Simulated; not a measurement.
Xe, configuration [Xe] (the NIST ground configuration). All-electron calculation, scalar-relativistic Kohn-Sham, LDA (Slater exchange, VWN5 correlation), spin-polarised, spherical densities, finite nucleus; Fermi nuclear charge, rms radius 4.7859 fm. Program: a radial shooting solver on a logarithmic mesh with Libxc functionals.

Local quantities along the radius. ELF = 1/(1 + alpha^2) is the electron localisation function; alpha = (tau - tau_W)/tau_unif compares the Pauli kinetic energy density with that of the uniform gas (summed over spins). tau is taken from the large components.

r (bohr)     ELF    alpha
0.0009264  0.999  0.02372
0.001276   0.999  0.02370
0.001771   0.999  0.02451
0.002439   0.999  0.02639
0.003359   0.999  0.02988
0.004662   0.999  0.03630
0.006421   0.998  0.04772
0.008842   0.995  0.06986
0.01227    0.986   0.1192
0.0169     0.947   0.2377
0.02328    0.768   0.5494
0.03206    0.415    1.186
0.0445     0.343    1.384
0.06129    0.607   0.8043
0.0844     0.751   0.5761
0.1172     0.526   0.9496
0.1613     0.336    1.407
0.2222     0.662   0.7140
0.3084     0.727   0.6132
0.4248     0.230    1.832
0.585      0.537   0.9287
0.812      0.751   0.5757
1.118      0.391    1.248
1.54       0.363    1.324
2.138      0.784   0.5242
2.944      0.734   0.6019
4.054      0.349    1.364
5.628      0.035    5.274
7.751      0.001    37.91

On this mesh the ELF has minima near r = 0.038, 0.16, 0.42, 1.3 bohr, which separate the shells, and maxima near 0.084 (0.75), 0.26 (0.76), 0.81 (0.75), 2.5 (0.80).

Run time: the calculation behind this needed 11 s of wall time on one thread (processor not recorded).
